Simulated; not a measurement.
The numbers below are computed, except where a source is named.
U IV, 89 electrons, occupied as [Rn] 5f3.

Level of theory: Dirac Kohn-Sham, PBE, spin-unpolarised, spherical densities, finite nucleus; open shells are shared between the two j in proportion to 2j + 1; Fermi nuclear charge, rms radius 5.8571 fm (a radial shooting solver on a logarithmic mesh with Libxc functionals).

Energy parts (hartree):
total: -28063.5022
kinetic: 34314.3772
electron-nucleus: -72297.1262
Hartree: 10397.0372
exchange-correlation: -477.7904

Orbitals (lengths in bohr, moments of r in powers of bohr; r(90%) holds 90 % of the orbital's charge):
| orbital | occ. | eigenvalue (hartree) | r(90%) | small-component weight |
|---|---|---|---|---|
| 1s1/2 | 2 | -4250.729 | 0.0253 | 1.27e-01 |
| 2s1/2 | 2 | -794.6203 | 0.0895 | 3.00e-02 |
| 2p1/2 | 2 | -767.0896 | 0.0775 | 3.02e-02 |
| 2p3/2 | 4 | -626.4615 | 0.0910 | 2.55e-02 |
| 3s1/2 | 2 | -201.2081 | 0.217 | 1.03e-02 |
| 3p1/2 | 2 | -188.5021 | 0.209 | 1.03e-02 |
| 3p3/2 | 4 | -156.1029 | 0.235 | 8.89e-03 |
| 3d3/2 | 4 | -135.6694 | 0.210 | 8.79e-03 |
| 3d5/2 | 6 | -129.0933 | 0.217 | 8.44e-03 |
| 4s1/2 | 2 | -51.87781 | 0.459 | 3.73e-03 |
| 4p1/2 | 2 | -46.11622 | 0.462 | 3.64e-03 |
| 4p3/2 | 4 | -37.67052 | 0.513 | 3.11e-03 |
| 4d3/2 | 4 | -28.41088 | 0.521 | 2.90e-03 |
| 4d5/2 | 6 | -26.85687 | 0.536 | 2.77e-03 |
| 4f5/2 | 6 | -14.69107 | 0.546 | 2.43e-03 |
| 4f7/2 | 8 | -14.28628 | 0.554 | 2.38e-03 |
| 5s1/2 | 2 | -12.15824 | 0.943 | 1.20e-03 |
| 5p1/2 | 2 | -9.91746 | 0.989 | 1.10e-03 |
| 5p3/2 | 4 | -7.92197 | 1.10 | 9.23e-04 |
| 5d3/2 | 4 | -4.62540 | 1.26 | 7.31e-04 |
| 5d5/2 | 6 | -4.32941 | 1.31 | 6.92e-04 |
| 5f5/2 | 1.28571 | -0.95633 | 2.24 | 3.08e-04 |
| 5f7/2 | 1.71429 | -0.92415 | 2.30 | 2.95e-04 |
| 6s1/2 | 2 | -2.57401 | 2.08 | 2.93e-04 |
| 6p1/2 | 2 | -1.92166 | 2.34 | 2.36e-04 |
| 6p3/2 | 4 | -1.58553 | 2.64 | 1.85e-04 |
| 6d3/2 | 0 | -0.83395 | 3.68 | 9.84e-05 |
| 6d5/2 | 0 | -0.80381 | 3.80 | 9.23e-05 |
| 7s1/2 | 0 | -0.80033 | 4.61 | 6.55e-05 |

The highest occupied level is 5f7/2 at -25.147 eV. The density falls to 0.001 e/bohr^3 at r = 3.62 bohr. For comparison, the ionisation energy in NIST's Atomic Spectra Database is 37 eV (measured). In exact Kohn-Sham theory the highest level is minus the ionisation energy, but local and semilocal functionals leave it too shallow, through self-interaction and a potential that decays too fast; potentials with the right tail come closer. Summed over all electrons, <r^2> = 52.08 bohr^2, which gives a Langevin (diamagnetic) susceptibility term of -41.2 x 10^-6 cm^3/mol.

Beside tabulated values, note that spin-unpolarised runs miss the spin-polarisation part of the exchange energy of open shells.

The run behind this took 0.32 s of wall time on one thread of Intel Xeon Platinum 8259CL. The host was shared, so the time is rough.
